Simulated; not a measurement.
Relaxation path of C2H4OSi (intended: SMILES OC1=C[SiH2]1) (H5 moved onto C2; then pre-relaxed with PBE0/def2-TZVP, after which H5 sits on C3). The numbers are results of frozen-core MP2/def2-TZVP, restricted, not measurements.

SMILES: [SiH2]1C(C1)=O
```xyz
8

O      1.8876    -1.1191     0.5972
C      0.8899    -0.5849     0.2281
C      0.3892     0.8197     0.0506
Si    -0.9432    -0.5060    -0.1953
H      0.7302     1.2841    -0.8769
H      0.4677     1.4928     0.9032
H     -1.4645    -0.6749    -1.5712
H     -1.9570    -0.7117     0.8644
```
Charge 0, spin multiplicity 1.

Energy above the end point at the optimiser's evaluations (trial steps that it rejected included):

```
evaluation  kcal/mol
----------  --------
1               0.29
2               0.05
4               0.04
5               0.02
7               0.01
8               0.01
10              0.00
11              0.00
13              0.00
14              0.00
16              0.00
17              0.00
```

Distances along the way (Å):

| evaluation | O1–H5 | C3–H5 |
|---|---|---|
| 1 | 3.05 | 1.09 |
| 4 | 3.05 | 1.09 |
| 7 | 3.05 | 1.09 |
| 10 | 3.04 | 1.09 |
| 13 | 3.03 | 1.09 |
| 17 | 3.03 | 1.09 |

Outcome: it keeps the bonding that the shown geometry already has, SMILES O=C1C[SiH2]1, which is not the intended one; minimum (Cs). Another start of this set ends 46.6 kcal/mol lower at this level (C#C[SiH2]O; Cs).
